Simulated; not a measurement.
Species: Mn V. Configuration: [Ar] 3d2.75 4p0.25 (fractional occupations, a model configuration). Method: Dirac Kohn-Sham, LDA (Slater exchange, Perdew-Wang correlation), spin-unpolarised, spherical densities, finite nucleus; open shells fill j = l - 1/2 first; Fermi nuclear charge, rms radius 3.7057 fm; computed with a radial shooting solver on a logarithmic mesh with Libxc functionals.

X-ray form factor f0, the Fourier transform of the density (f0(0) = 21):

| sin(theta)/lambda (1/angstrom) | f0 (electrons) |
|---|---|
| 0.05 | 20.779 |
| 0.1 | 20.152 |
| 0.15 | 19.206 |
| 0.2 | 18.047 |
| 0.25 | 16.773 |
| 0.3 | 15.464 |
| 0.4 | 12.975 |
| 0.5 | 10.893 |
| 0.6 | 9.316 |
| 0.8 | 7.398 |
| 1 | 6.361 |
| 1.25 | 5.400 |
| 1.5 | 4.498 |
| 2 | 2.977 |

Cost: the calculation behind this took 0.1 s (wall time) on one thread (processor not recorded).
